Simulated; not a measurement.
`C[NH][AlH2]` + `C[Se]CC=S` → `C[Se][AlH2]` + `CNCC=S`  (formal exchange of groups at the Al–N bond)

Program: an electronic-structure code. Geometries: PBE0-D4/def2-TZVP. ΔE: electronic, gas phase. CCSD(T)/CBS adds triple-zeta CCSD(T) − MP2 to the extrapolated MP2 energy (def2 sets, frozen cores). For Se outer-core shells are correlated without core-valence functions, which leaves a few kJ/mol of doubt a bond. Scalar relativity is left out up to krypton. One conformer a species, not always the lowest.

`C[NH][AlH2]`:

Cartesian coordinates in Å:
```
C 0.348 -0.007 -1.229
N 0.389 -0.357 0.174
Al -0.659 0.206 1.482
H 0.167 -0.877 -1.871
H 1.276 0.468 -1.567
H -0.463 0.703 -1.410
H 1.131 -1.011 0.378
H -0.379 -0.354 2.936
H -1.809 1.230 1.107
```

`C[Se]CC=S`:

Z-matrix (Å, degrees):
```
C
Se 1 1.936
H 1 1.088 2 110.4
H 1 1.090 2 110.1 3 122.2
H 1 1.090 2 106.1 3 -119.1
C 2 1.968 1 97.9 3 -67.5
C 6 1.472 2 105.0 1 -71.4
H 6 1.088 2 109.6 1 50.7
H 6 1.092 2 104.4 1 169.8
S 7 1.616 6 125.2 2 103.9
H 7 1.092 6 114.6 2 -72.9
```

`C[Se][AlH2]`:

Z-matrix (Å, degrees):
```
C
Se 1 1.964
H 1 1.088 2 108.2
H 1 1.088 2 108.2 3 119.2
H 1 1.088 2 110.5 3 -120.4
Al 2 2.299 1 99.2 3 120.0
H 6 1.585 2 117.3 1 0.1
H 6 1.581 2 118.0 1 -179.9
```

`CNCC=S`:

```xyz
12

C     0.777    0.734   -1.091
N     0.126   -0.529   -0.807
C    -0.096   -0.749    0.604
C    -1.252    0.058    1.101
S    -1.360    0.763    2.541
H     0.953    0.822   -2.164
H     0.125    1.559   -0.795
H     1.736    0.866   -0.566
H     0.659   -1.294   -1.196
H    -0.376   -1.802    0.748
H     0.781   -0.556    1.242
H    -2.073    0.127    0.382
```

```
      species  CCSD(T)/CBS(def2) energy (Eh)
`C[NH][AlH2]`                     -338.38977
  `C[Se]CC=S`                    -2916.22394
`C[Se][AlH2]`                    -2683.80327
     `CNCC=S`                     -570.80585
```

Question: Work out ΔE.

Answer: ΔE = (-2683.80327) + (-570.80585) − (-338.38977) − (-2916.22394) = 0.00459 Eh = +12.1 kJ/mol.

Largest T1 diagnostic among the species: 0.014.

From PBE to PBE0 (25 % exact exchange), in def2-TZVPP and without D4, ΔE moves by −7.9 kJ/mol. In def2-TZVPP, CCSD(T) changes the Hartree–Fock value by +22.2 kJ/mol (the triples alone add +3.8 kJ/mol) and MP2 changes it by +30.8 kJ/mol. The D4 term adds +5.8 kJ/mol with B3LYP and +2.9 kJ/mol with PBE0; it sums over pairs of atoms, weighted by their polarisabilities, and B3LYP, whose exchange is more repulsive, gets the larger term.

B3LYP here is the variant with VWN-RPA as its local correlation; programs differ in this.

Wall-clock times of runs on species here (8 to 12 atoms): PBE0-D4/def2-TZVPP single point (4 runs), 2.2 to 4.8 s each on 2 to 4 threads; PBE0-D4/def2-TZVP relaxation (4 runs), 15 to 55 s each on 2 to 4 threads; CCSD(T)/def2-TZVPP single point (4 runs), 3.3 s to 5.9 min each on 2 to 4 threads, plus one NVIDIA H100 GPU for one of the runs; PBE0-D4/def2-TZVP vibrational analysis (2 runs), 86 to 98 s each on 2 threads. They ran on Arm Neoverse V1 or Intel Xeon Platinum 8488C (where recorded). Some hosts and some GPUs were shared, so the times are rough. The program was a development build.
